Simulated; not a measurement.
Calculation: PBE-D3(BJ)/def2-TZVP // r2SCAN-D4/def2-SVP. All species are isolated molecules in the gas phase. One relaxed conformer stands for a flexible species; it need not be the lowest.

Reference species: CpTi(C7H7) (troticene) (neutral, multiplicity 1).

```yaml
LUMO: -2.75 eV
mean_distance_from_the_central_atom_to_its_bonded_neighbours: 2.249 Å
vertical ionisation energy (Delta-SCF): 6.80 eV
```

After one change: the LUMO goes up by 1.29 eV; the mean distance from the central atom to its bonded neighbours falls by 0.244 Å; the vertical ionisation energy (Delta-SCF) increases by 0.69 eV.

Which change was made? The new species is one of these.
A) CpCr(C7H7)
B) CpY(cot)
C) CpSc(cot)
D) CpCo(C4H4)

D, CpCo(C4H4)
